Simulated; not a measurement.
Born–Oppenheimer molecular dynamics of CH₁₀FNSi (14 atoms, charge 0, multiplicity 1). It starts from a rough guess of a transition structure, not a stationary point.

Method: UKS PBE/6-31G.

- ensemble: NVE (velocity Verlet)
- time step: 0.5 fs
- steps asked: 150
- starting velocities drawn for: 600 K
- seed: 511392

First frame:

```xyz
14
Properties=species:S:1:pos:R:3
Si -1.509 -0.114 -0.167
C 0.069 -0.015 1.322
H -1.179 -0.999 -1.283
H -2.291 -1.088 0.654
H -2.322 1.080 -0.015
H 0.624 0.717 -1.403
F -0.493 1.164 -1.329
H 0.789 -0.206 0.136
N 1.587 -0.076 -0.930
H 0.708 0.858 1.463
H 0.550 -0.927 1.683
H -0.717 0.147 2.064
H 1.722 -0.919 -1.462
H 2.463 0.378 -0.734
```

Q: What does the run give?

A: The run went to its last step.

```
steps done                                               : 150
time covered                                             : 75 fs
mean temperature over the second half                    : 1243 K
spread of the potential energy over the second half      : 20.6 meV per atom
mean potential energy of the second half above the start : -71.5 meV per atom
```

The conserved energy stayed within 1 meV per atom of its start (net change 0.047 meV per atom), so the integration is sound. The system heated up, since it started high on the potential surface and ran downhill. A run of 0.075 ps of so small a system gives no equilibrium averages. The orbitals stay closed-shell, which can raise the energy where a bond breaks towards radicals; this wasn't checked here. Limits of this set-up: no polarisation functions.

Q: What happens to the structure?

A: The step under study would form Si1–F7, H6–N9, C2–H8 and break Si1–C2, H6–F7, H8–N9. These pairs go: Si1–F7 2.00 → 3.34 Å, H6–N9 1.33 → 1.76 Å, C2–H8 1.40 → 4.03 Å, Si1–C2 2.17 → 2.09 Å, H6–F7 1.21 → 1.08 Å, H8–N9 1.34 → 1.12 Å. In the last frame they stand as before the step (other bonds may differ from the relaxed reactants and products). These pairs come and go: their bonding changes 9 times, last at 66 of 75 fs, so the outcome isn't settled. It ends as CH6Si + FH + H3N. Pairs count as bonded within 1.25 times the sum of covalent radii (0.12 Å more for H–H). This is one draw of velocities; another would differ in detail.

Q: How do temperature and energy run in time?

A: 
```
time (fs)  T (K)  potential energy less start (eV)  conserved less start (meV/atom)
      0.0    600                             0.000                             0.00
      2.5    760                            -0.251                            -0.19
      5.0    486                             0.175                            -0.09
      7.5    753                            -0.246                            -0.62
     10.0    760                            -0.249                            -0.11
     12.5    621                            -0.030                             0.10
     15.0    904                            -0.480                            -0.61
     17.5    490                             0.180                             0.60
     20.0    915                            -0.493                            -0.35
     22.5    694                            -0.144                             0.10
     25.0   1015                            -0.647                            -0.24
     27.5    792                            -0.292                             0.41
     30.0   1239                            -1.001                            -0.69
     32.5   1039                            -0.680                             0.08
     35.0   1300                            -1.088                            -0.21
     37.5   1055                            -0.704                             0.17
     40.0   1134                            -0.837                            -0.58
     42.5    894                            -0.455                             0.07
     45.0   1196                            -0.925                            -0.07
     47.5   1337                            -1.147                            -0.34
     50.0   1433                            -1.299                            -0.52
     52.5   1337                            -1.144                            -0.10
     55.0   1254                            -1.013                             0.09
     57.5   1442                            -1.319                            -0.88
     60.0   1264                            -1.038                            -0.54
     62.5   1075                            -0.736                             0.03
     65.0   1207                            -0.941                             0.04
     67.5   1498                            -1.401                            -0.64
     70.0   1426                            -1.289                            -0.50
     72.5   1237                            -0.989                            -0.03
     75.0   1193                            -0.919                             0.05
```

Run time: 10 min on 1 thread of Intel(R) Xeon(R) Platinum 8375C CPU @ 2.90GHz (Ice Lake), on a shared host, peak memory 0.15 GiB.
